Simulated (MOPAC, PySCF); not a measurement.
CH$_{3}$NS, SMILES `[C](N)S`, neutral singlet in the gas phase.

Z-matrix (Å, degrees):
```
N
C 1 1.3116
H 1 1.0153 2 119.36
H 1 1.0282 3 115.27 2 -179.97
S 2 1.6909 1 117.76 3 179.99
H 5 1.3861 2 104.70 1 0.06
```
Charge 0, multiplicity 1.

All levels are single points at this geometry (PBE0-D4/def2-SVP); Pople sets use spherical d functions. Orbital energies aren't observables, and empty levels follow the basis.

B3LYP/6-311+G** in PySCF gives HOMO (eV) = -6.33.

**Question.** Estimate the HOMO (eV) from each of these levels: B3LYP-D3(BJ)/def2-TZVP in PySCF; PBE-D3(BJ)/def2-TZVP in PySCF; PBE0-D4/def2-TZVP in PySCF; B3LYP/LANL2DZ in PySCF; BP86/6-31G* in PySCF; PBE/6-31G* in PySCF; SVWN5/6-31G* in PySCF; HF/3-21G in PySCF; AM1 in MOPAC; PM3 in MOPAC; PM6 in MOPAC; PM7 in MOPAC.

**Answer.** 
| level | HOMO (eV) |
|---|---|
| B3LYP-D3(BJ)/def2-TZVP in PySCF | -6.27 |
| PBE-D3(BJ)/def2-TZVP in PySCF | -5.17 |
| PBE0-D4/def2-TZVP in PySCF | -6.46 |
| B3LYP/LANL2DZ in PySCF | -5.86 |
| BP86/6-31G* in PySCF | -4.84 |
| PBE/6-31G* in PySCF | -4.72 |
| SVWN5/6-31G* in PySCF | -4.74 |
| HF/3-21G in PySCF | -9.45 |
| AM1 in MOPAC | -9.34 |
| PM3 in MOPAC | -9.46 |
| PM6 in MOPAC | -9.28 |
| PM7 in MOPAC | -9.30 |
